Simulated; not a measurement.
Spin states of [W(O)F3]+ ([O]=[W+]([F])([F])[F]). Each multiplicity (1, 3) was relaxed separately from this start (or a copy with other small noise):

```xyz
5

W      0.0362     0.0303    -0.0665
O      1.0683     0.5538    -1.2575
F      0.8951    -0.8946     1.2163
F     -1.2263    -1.0634    -0.6681
F     -0.7733     1.3739     0.7758
```

Charge 1. Energies are electronic, without zero-point terms. Only these multiplicities were tried. The multiplicity alone is fixed; the spatial state is the one that the search reached.

Question: Give the order of the spin states from PBE0/def2-TZVP with def2 ECPs (unrestricted).

Answer: Singlet < triplet. The singlet lies lowest; the triplet follows 89.0 kcal/mol above it.

```
state    ΔE (kcal/mol)  <S²>  point group                                                           bonding  Hessian
-------  -------------  ----  -----------  ----------------------------------------------------------------  -------
singlet            0.0  0.00          C3v                                           same bonds, tetrahedral  minimum
triplet           89.0  2.00           Cs  same bonds, four-coordinate with largest angles of 127° and 125°  minimum
```

- singlet: distances W1–O2 1.651 Å, W1–F3 1.789 Å, W1–F4 1.789 Å, W1–F5 1.789 Å; angles at W1 106, 106, 106, 112, 112, 112°.
- triplet: distances W1–O2 1.878 Å, W1–F3 1.794 Å, W1–F4 1.794 Å, W1–F5 1.790 Å; angles at W1 100, 100, 103, 103, 125, 127°.

Spin–orbit coupling is left out, which matters for heavy atoms.
